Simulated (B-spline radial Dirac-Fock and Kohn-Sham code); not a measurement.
U⁴⁵⁺: eigenvalues, ΔSCF and the reference

System: U⁴⁵⁺, configuration [Kr] 4d10 4f1.

The density-functional columns are spherical, spin-unpolarised Dirac-Kohn-Sham results without Breit or QED terms: −ε is minus the orbital energy of the initial state and ΔSCF the difference of two total energies. The reference in the last column comes from relaxed Dirac-Fock hole states (ΔSCF) with Breit and QED corrections and a finite nucleus. All numbers are from a radial atomic solver, in eV; a selection of levels is shown. The Kohn-Sham columns are given as differences from the reference. For the 1s level of heavy atoms much of the gap between ΔSCF and the reference is the Breit and QED part, -737.0 eV here; for other levels the error of the functional can be larger.

```csv
level,LDA −ε − DF,LDA ΔSCF − DF,Dirac-Fock
1s,-66.1,+733.4,117649.2
2s,-212.6,-35.5,23820.8
2p1/2,-139.3,+84.2,23004.8
2p3/2,-180.7,-0.9,19223.7
3s,-133.5,-62.8,7580.0
3p1/2,-108.1,-33.0,7215.6
3p3/2,-107.5,-40.5,6321.9
3d3/2,-82.2,-4.8,5754.9
3d5/2,-84.9,-10.1,5575.9
4s,-70.0,-32.7,3263.1
4p1/2,-56.4,-18.7,3097.2
4p3/2,-56.9,-22.1,2823.1
4d3/2,-34.5,+1.4,2560.3
4d5/2,-35.4,-0.3,2506.4
4f,-35.1,+3.3,2205.7
```

Values without a named source are computed, but for edge energies of neutral atoms, which are taken from tables.
